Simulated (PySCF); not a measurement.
Calculation: TPSSh-D3(BJ)/def2-TZVP // PBE-D3(BJ)/def2-SVP run with PySCF. All species are isolated molecules in the gas phase. 

Reference species: [Ta(CH3)5] (neutral, multiplicity 1).

The dipole moment is 1.32 D. The HOMO–LUMO gap comes out as 4.50 eV.

Changed species: [Ta(F)(CH3)4] (4 of 5 F replaced by CH3; the reference has 5 of 5 F replaced by CH3).

**Question.** Predict the effect on the dipole moment and HOMO–LUMO gap.

**Answer.** the dipole moment falls by 0.97 D, to 0.35 D; the HOMO–LUMO gap falls by 0.17 eV, to 4.33 eV.
